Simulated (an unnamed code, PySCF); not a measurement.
A series of proton affinity values:

A. CB(C)O + H+ -> CB(C)[OH2+]
B. [SiH3]O[SiH2]O[SiH3] + H+ -> [SiH3]O[SiH2][OH+][SiH3]
C. CCC[C@H](C)O + H+ -> CCC[C@H](C)[OH2+]
D. [SiH3]O[SiH](Cl)Cl + H+ → [SiH3][OH+][SiH](Cl)Cl

Quantity: proton affinity (enthalpy at 298 K, with B3LYP-D3(BJ) rigid-rotor harmonic-oscillator terms), kJ/mol. Structures are relaxed separately at B3LYP-D3(BJ)/def2-TZVP in the unnamed code, one conformer each, not searched for the lowest. Frequencies are from the unnamed code or PySCF. Cores are frozen in the correlated levels unless marked. Spin-orbit coupling is left out. No relativistic terms. CBS(X,Y): correlation extrapolated as X^-3; Hartree-Fock from the larger set. [CCSD(T)-MP2]/basis is that difference in the basis named. Positive means that the reaction releases energy.

Q: Rank them by proton affinity at RI-MP2/CBS(cc-pV(T+d)Z,cc-pV(Q+d)Z)+[CCSD(T)-MP2]/cc-pV(T+d)Z (unnamed code), lowest first.

A: D (725.5 kJ/mol), A (757.4 kJ/mol), B (769.6 kJ/mol), C (802.8 kJ/mol)
